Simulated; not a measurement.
Geometry optimisation of C₁₃H₂₈MoO₃⁺, that is Mo(CH)(OtBu)3 with one electron fewer.

```yaml
crystal:
  periodic: [false, false, false]
  atoms:
    - {symbol: Mo, position_ang: [0.026620, 0.019037, -0.291963]}
    - {symbol: C, position_ang: [-0.070547, -0.003771, 1.451367]}
    - {symbol: H, position_ang: [-0.132229, -0.018068, 2.552815]}
    - {symbol: O, position_ang: [1.606511, 0.940485, -0.737853]}
    - {symbol: C, position_ang: [2.693824, 1.607210, -0.060186]}
    - {symbol: C, position_ang: [3.408475, 0.594124, 0.842179]}
    - {symbol: C, position_ang: [3.623851, 2.113702, -1.170688]}
    - {symbol: C, position_ang: [2.122119, 2.771071, 0.758554]}
    - {symbol: H, position_ang: [4.268355, 1.062470, 1.362940]}
    - {symbol: H, position_ang: [2.704348, 0.201655, 1.603272]}
    - {symbol: H, position_ang: [3.784552, -0.258635, 0.241528]}
    - {symbol: H, position_ang: [3.993184, 1.264964, -1.779848]}
    - {symbol: H, position_ang: [4.497268, 2.646409, -0.742754]}
    - {symbol: H, position_ang: [3.080517, 2.809679, -1.840200]}
    - {symbol: H, position_ang: [1.410985, 2.386705, 1.517431]}
    - {symbol: H, position_ang: [1.580165, 3.477215, 0.097416]}
    - {symbol: H, position_ang: [2.929096, 3.326737, 1.278237]}
    - {symbol: O, position_ang: [-1.510877, 0.911218, -0.910953]}
    - {symbol: C, position_ang: [-2.710676, 1.500842, -0.364823]}
    - {symbol: C, position_ang: [-2.319375, 2.605377, 0.623730]}
    - {symbol: C, position_ang: [-3.471442, 2.077143, -1.566494]}
    - {symbol: C, position_ang: [-3.522136, 0.398926, 0.328478]}
    - {symbol: H, position_ang: [-3.219646, 3.091740, 1.051271]}
    - {symbol: H, position_ang: [-1.719921, 2.178561, 1.452848]}
    - {symbol: H, position_ang: [-1.710088, 3.379997, 0.115482]}
    - {symbol: H, position_ang: [-2.854832, 2.840442, -2.081517]}
    - {symbol: H, position_ang: [-4.420718, 2.550632, -1.243424]}
    - {symbol: H, position_ang: [-3.707655, 1.274806, -2.293381]}
    - {symbol: H, position_ang: [-2.936481, -0.035382, 1.163881]}
    - {symbol: H, position_ang: [-3.761340, -0.411730, -0.389280]}
    - {symbol: H, position_ang: [-4.473504, 0.799231, 0.734211]}
    - {symbol: O, position_ang: [0.073035, -1.776790, -0.854700]}
    - {symbol: C, position_ang: [0.060148, -3.092290, -0.258443]}
    - {symbol: C, position_ang: [1.292359, -3.234989, 0.643282]}
    - {symbol: C, position_ang: [-1.235566, -3.258404, 0.544601]}
    - {symbol: C, position_ang: [0.114595, -4.078251, -1.432787]}
    - {symbol: H, position_ang: [1.335469, -4.243737, 1.101919]}
    - {symbol: H, position_ang: [2.219682, -3.076981, 0.056418]}
    - {symbol: H, position_ang: [1.258387, -2.478876, 1.453355]}
    - {symbol: H, position_ang: [-1.278354, -2.503534, 1.355313]}
    - {symbol: H, position_ang: [-1.295749, -4.268681, 0.997873]}
    - {symbol: H, position_ang: [-2.117359, -3.115662, -0.112228]}
    - {symbol: H, position_ang: [1.034372, -3.916128, -2.028977]}
    - {symbol: H, position_ang: [-0.759447, -3.932456, -2.098074]}
    - {symbol: H, position_ang: [0.110077, -5.126030, -1.069861]}
basis:
  gaussian: {orbitals: def2-SVP}
total_charge: 1
magnetization: {spin_polarized: true, initial_magnetization: 1}
hamiltonian: {xc: pbe, dispersion: d4}
scf: {lower_state_search: "off"}
output: {orbitals: {seedname: orbitals}}
relax: {f_tol: 0.03, max_steps: 70}
```

```sh
$ dft run in.yaml --threads 2 --pin off --events-out ev --progress --plain --max-ram 32768MiB --backend cuda --devices 0, --max-vram 18GiB
```

Shortened log:

```
Functional definition: PBE
mean field -21890.64620791 eV, -804.4664101279 hartree, gradient 2.2e-6 eV, S^2 0.754062; 0 other end points of the search recorded, 0 dependent functions left out
relax step   1: F+E_penalty+E_count = -21892.02387437 eV  Δ(F+E_penalty+E_count) = +0.000e0 eV  max|allowed force component| = 4.585e0 eV/Å  Δτ_max = 0.0000 Å  (76 SCF iters, accepted)
mean field -21890.96393534 eV, -804.4780863953 hartree, gradient 1.5e-6 eV, S^2 0.755339; 0 other end points of the search recorded, 0 dependent functions left out
relax step   2: F+E_penalty+E_count = -21892.33531191 eV  Δ(F+E_penalty+E_count) = -3.114e-1 eV  max|allowed force component| = 1.155e0 eV/Å  Δτ_max = 0.0854 Å  (43 SCF iters, accepted)
mean field -21891.05572231 eV, -804.4814595044 hartree, gradient 2.9e-6 eV, S^2 0.756610; 0 other end points of the search recorded, 0 dependent functions left out
relax step   3: F+E_penalty+E_count = -21892.42000402 eV  Δ(F+E_penalty+E_count) = -8.469e-2 eV  max|allowed force component| = 4.100e-1 eV/Å  Δτ_max = 0.1524 Å  (36 SCF iters, accepted)
mean field -21891.09370550 eV, -804.4828553609 hartree, gradient 3.0e-6 eV, S^2 0.756870; 0 other end points of the search recorded, 0 dependent functions left out
relax step   4: F+E_penalty+E_count = -21892.44813787 eV  Δ(F+E_penalty+E_count) = -2.813e-2 eV  max|allowed force component| = 3.167e-1 eV/Å  Δτ_max = 0.1127 Å  (34 SCF iters, accepted)
mean field -21891.13734663 eV, -804.4844591427 hartree, gradient 2.7e-6 eV, S^2 0.757112; 0 other end points of the search recorded, 0 dependent functions left out
relax step   5: F+E_penalty+E_count = -21892.47575767 eV  Δ(F+E_penalty+E_count) = -2.762e-2 eV  max|allowed force component| = 1.788e-1 eV/Å  Δτ_max = 0.1952 Å  (40 SCF iters, accepted)
mean field -21891.15656250 eV, -804.4851653131 hartree, gradient 3.0e-6 eV, S^2 0.757235; 0 other end points of the search recorded, 0 dependent functions left out
relax step   6: F+E_penalty+E_count = -21892.48875400 eV  Δ(F+E_penalty+E_count) = -1.300e-2 eV  max|allowed force component| = 2.027e-1 eV/Å  Δτ_max = 0.1240 Å  (31 SCF iters, accepted)
mean field -21891.17146574 eV, -804.4857129969 hartree, gradient 1.7e-6 eV, S^2 0.757318; 0 other end points of the search recorded, 0 dependent functions left out
relax step   7: F+E_penalty+E_count = -21892.49853528 eV  Δ(F+E_penalty+E_count) = -9.781e-3 eV  max|allowed force component| = 1.671e-1 eV/Å  Δτ_max = 0.1036 Å  (34 SCF iters, accepted)
mean field -21891.18429381 eV, -804.4861844200 hartree, gradient 2.9e-6 eV, S^2 0.757479; 0 other end points of the search recorded, 0 dependent functions left out
relax step   8: F+E_penalty+E_count = -21892.50682619 eV  Δ(F+E_penalty+E_count) = -8.291e-3 eV  max|allowed force component| = 1.602e-1 eV/Å  Δτ_max = 0.1441 Å  (30 SCF iters, accepted)
mean field -21891.19178417 eV, -804.4864596856 hartree, gradient 1.9e-6 eV, S^2 0.757556; 0 other end points of the search recorded, 0 dependent functions left out
relax step   9: F+E_penalty+E_count = -21892.51172670 eV  Δ(F+E_penalty+E_count) = -4.901e-3 eV  max|allowed force component| = 2.051e-1 eV/Å  Δτ_max = 0.1218 Å  (33 SCF iters, accepted)
mean field -21891.19786908 eV, -804.4866833017 hartree, gradient 3.0e-6 eV, S^2 0.757665; 0 other end points of the search recorded, 0 dependent functions left out
relax step  10: F+E_penalty+E_count = -21892.51783437 eV  Δ(F+E_penalty+E_count) = -6.108e-3 eV  max|allowed force component| = 2.000e-1 eV/Å  Δτ_max = 0.0841 Å  (33 SCF iters, accepted)
mean field -21891.20305511 eV, -804.4868738848 hartree, gradient 2.7e-6 eV, S^2 0.757937; 0 other end points of the search recorded, 0 dependent functions left out
relax step  11: F+E_penalty+E_count = -21892.52811340 eV  Δ(F+E_penalty+E_count) = -1.028e-2 eV  max|allowed force component| = 2.124e-1 eV/Å  Δτ_max = 0.1708 Å  (32 SCF iters, accepted)
mean field -21891.20676870 eV, -804.4870103570 hartree, gradient 2.6e-6 eV, S^2 0.758003; 0 other end points of the search recorded, 0 dependent functions left out
relax step  12: F+E_penalty+E_count = -21892.53440437 eV  Δ(F+E_penalty+E_count) = -6.291e-3 eV  max|allowed force component| = 1.416e-1 eV/Å  Δτ_max = 0.0755 Å  (33 SCF iters, accepted)
mean field -21891.20870349 eV, -804.4870814589 hartree, gradient 2.8e-6 eV, S^2 0.758003; 0 other end points of the search recorded, 0 dependent functions left out
relax step  13: F+E_penalty+E_count = -21892.54046014 eV  Δ(F+E_penalty+E_count) = -6.056e-3 eV  max|allowed force component| = 1.459e-1 eV/Å  Δτ_max = 0.0636 Å  (26 SCF iters, accepted)
mean field -21891.20920992 eV, -804.4871000700 hartree, gradient 2.1e-6 eV, S^2 0.758082; 0 other end points of the search recorded, 0 dependent functions left out
relax step  14: F+E_penalty+E_count = -21892.54486899 eV  Δ(F+E_penalty+E_count) = -4.409e-3 eV  max|allowed force component| = 8.731e-2 eV/Å  Δτ_max = 0.0991 Å  (33 SCF iters, accepted)
mean field -21891.20804485 eV, -804.4870572546 hartree, gradient 2.1e-6 eV, S^2 0.758153; 0 other end points of the search recorded, 0 dependent functions left out
relax step  15: F+E_penalty+E_count = -21892.54726298 eV  Δ(F+E_penalty+E_count) = -2.394e-3 eV  max|allowed force component| = 8.835e-2 eV/Å  Δτ_max = 0.1226 Å  (32 SCF iters, accepted)
mean field -21891.20947408 eV, -804.4871097779 hartree, gradient 1.7e-6 eV, S^2 0.758174; 0 other end points of the search recorded, 0 dependent functions left out
relax step  16: F+E_penalty+E_count = -21892.54868974 eV  Δ(F+E_penalty+E_count) = -1.427e-3 eV  max|allowed force component| = 6.608e-2 eV/Å  Δτ_max = 0.0306 Å  (26 SCF iters, accepted)
mean field -21891.20984538 eV, -804.4871234229 hartree, gradient 2.2e-6 eV, S^2 0.758199; 0 other end points of the search recorded, 0 dependent functions left out
relax step  17: F+E_penalty+E_count = -21892.54993229 eV  Δ(F+E_penalty+E_count) = -1.243e-3 eV  max|allowed force component| = 3.929e-2 eV/Å  Δτ_max = 0.0542 Å  (30 SCF iters, accepted)
mean field -21891.20883424 eV, -804.4870862639 hartree, gradient 2.6e-6 eV, S^2 0.758232; 0 other end points of the search recorded, 0 dependent functions left out
relax step  18: F+E_penalty+E_count = -21892.55063595 eV  Δ(F+E_penalty+E_count) = -7.037e-4 eV  max|allowed force component| = 2.338e-2 eV/Å  Δτ_max = 0.0629 Å  (30 SCF iters, accepted)
mean field -21891.20796490 eV, -804.4870543164 hartree, gradient 2.9e-6 eV, S^2 0.758264; 0 other end points of the search recorded, 0 dependent functions left out
relax step  19: F+E_penalty+E_count = -21892.55129969 eV  Δ(F+E_penalty+E_count) = -6.637e-4 eV  max|allowed force component| = 2.093e-2 eV/Å  Δτ_max = 0.0911 Å  (30 SCF iters, accepted)
mean field -21891.20809560 eV, -804.4870591194 hartree, gradient 2.6e-6 eV, S^2 0.758276; 0 other end points of the search recorded, 0 dependent functions left out
relax step  20: F+E_penalty+E_count = -21892.55191833 eV  Δ(F+E_penalty+E_count) = -6.186e-4 eV  max|allowed force component| = 2.308e-2 eV/Å  Δτ_max = 0.0381 Å  (26 SCF iters, accepted)
mean field -21891.20904408 eV, -804.4870939756 hartree, gradient 2.0e-6 eV, S^2 0.758287; 0 other end points of the search recorded, 0 dependent functions left out
relax step  21: F+E_penalty+E_count = -21892.55299846 eV  Δ(F+E_penalty+E_count) = -1.080e-3 eV  max|allowed force component| = 2.463e-2 eV/Å  Δτ_max = 0.0809 Å  (30 SCF iters, accepted)
Total energy: -21892.55307780 eV, -804.5364863036 hartree
Atom 0 at     0.002342     0.233721     0.270340 Å, force    -0.010524     0.019792    -0.002145 eV/Å
Atom 1 at     0.298871     0.035769     2.054145 Å, force     0.000682    -0.001761     0.010184 eV/Å
Atom 2 at     0.472651    -0.055063     3.140537 Å, force     0.000071     0.000592    -0.001316 eV/Å
Atom 3 at     1.490379     1.028608    -0.447561 Å, force     0.000081    -0.000157     0.002401 eV/Å
Atom 4 at     2.841602     1.515003    -0.101160 Å, force    -0.011645     0.003659     0.002945 eV/Å
Atom 5 at     3.592761     0.358641     0.558351 Å, force     0.006503     0.002276    -0.003837 eV/Å
Atom 6 at     3.467434     1.923108    -1.435314 Å, force     0.005338    -0.005519    -0.002013 eV/Å
Atom 7 at     2.665295     2.704695     0.843117 Å, force     0.001090    -0.009521    -0.005792 eV/Å
Atom 8 at     4.619260     0.675238     0.828254 Å, force    -0.003365    -0.003648     0.000182 eV/Å
Atom 9 at     3.082896     0.038093     1.491011 Å, force     0.001590     0.001818    -0.003315 eV/Å
Atom 10 at     3.669412    -0.508275    -0.127543 Å, force    -0.000258     0.005725     0.005188 eV/Å
Atom 11 at     3.528782     1.058084    -2.124182 Å, force    -0.000314     0.005964     0.005800 eV/Å
Atom 12 at     4.493247     2.305464    -1.265636 Å, force    -0.003762    -0.000839    -0.002096 eV/Å
Atom 13 at     2.875008     2.723078    -1.920145 Å, force     0.000801    -0.002830     0.003366 eV/Å
Atom 14 at     2.154451     2.396539     1.777564 Å, force     0.002678     0.002811    -0.003319 eV/Å
Atom 15 at     2.077371     3.509477     0.359673 Å, force     0.002389    -0.000868     0.002031 eV/Å
Atom 16 at     3.656219     3.118201     1.115932 Å, force    -0.004861     0.000558    -0.000135 eV/Å
Atom 17 at    -1.491225     1.295785     0.219035 Å, force     0.005457    -0.021822    -0.019538 eV/Å
Atom 18 at    -2.878598     1.509562    -0.205343 Å, force     0.010140     0.012158     0.010000 eV/Å
Atom 19 at    -3.403105     2.630399     0.700006 Å, force     0.005165    -0.020521    -0.005409 eV/Å
Atom 20 at    -2.814463     1.944815    -1.675637 Å, force     0.014243    -0.006374     0.011122 eV/Å
Atom 21 at    -3.636796     0.196566    -0.014591 Å, force     0.006186     0.006912    -0.000659 eV/Å
Atom 22 at    -4.451562     2.855384     0.421145 Å, force     0.004239     0.008256     0.007291 eV/Å
Atom 23 at    -3.382329     2.320802     1.763151 Å, force    -0.001378     0.005976    -0.015729 eV/Å
Atom 24 at    -2.801407     3.551798     0.579414 Å, force    -0.010101    -0.010137     0.002194 eV/Å
Atom 25 at    -2.204653     2.861983    -1.792214 Å, force    -0.011860    -0.015569    -0.001894 eV/Å
Atom 26 at    -3.839630     2.159963    -2.036381 Å, force     0.003776     0.001782     0.001934 eV/Å
Atom 27 at    -2.389465     1.140615    -2.309989 Å, force    -0.004657     0.014591     0.008265 eV/Å
Atom 28 at    -3.613637    -0.121905     1.046879 Å, force    -0.002030    -0.000810    -0.017856 eV/Å
Atom 29 at    -3.206629    -0.608124    -0.645391 Å, force    -0.004554     0.011988     0.012387 eV/Å
Atom 30 at    -4.696105     0.328364    -0.309568 Å, force     0.003282    -0.003980     0.000967 eV/Å
Atom 31 at    -0.144196    -1.447650    -0.437259 Å, force    -0.009753     0.002241    -0.005409 eV/Å
Atom 32 at    -0.036565    -2.886529    -0.119099 Å, force    -0.006618    -0.019834     0.004816 eV/Å
Atom 33 at     1.316291    -3.103485     0.560504 Å, force    -0.003016     0.011404    -0.005812 eV/Å
Atom 34 at    -1.208532    -3.231139     0.802085 Å, force     0.015914     0.019231    -0.005256 eV/Å
Atom 35 at    -0.125797    -3.602831    -1.468120 Å, force     0.009167     0.020342     0.009282 eV/Å
Atom 36 at     1.448924    -4.174980     0.806953 Å, force     0.004871     0.002144     0.000464 eV/Å
Atom 37 at     2.149023    -2.796324    -0.103712 Å, force    -0.021575    -0.007631     0.017092 eV/Å
Atom 38 at     1.377818    -2.528078     1.508691 Å, force    -0.002128    -0.012491    -0.024630 eV/Å
Atom 39 at    -1.157332    -2.644818     1.742469 Å, force    -0.002122    -0.014186    -0.024483 eV/Å
Atom 40 at    -1.176381    -4.306502     1.066465 Å, force     0.001318     0.004548    -0.002012 eV/Å
Atom 41 at    -2.177620    -3.030422     0.303214 Å, force     0.014550    -0.000207     0.009125 eV/Å
Atom 42 at     0.699998    -3.288871    -2.136967 Å, force    -0.022935    -0.009837     0.016626 eV/Å
Atom 43 at    -1.090887    -3.387179    -1.967523 Å, force     0.016467     0.000412     0.010674 eV/Å
Atom 44 at    -0.053069    -4.697597    -1.315634 Å, force     0.001457     0.003365    -0.001681 eV/Å
Dipole moment:    -0.201854    -0.046396     0.198839 e Å
Checks for a lower state left out: stability, starts, cluster_reference, orbital_swaps, neighbouring_geometries, increment
```

It took 1.9 min on 2 threads of AMD EPYC 7R13 on a shared host and a share (18 GiB) of an NVIDIA H100 80GB HBM3.

In the def2 sets Mo takes a core potential; there is no spin–orbit coupling.
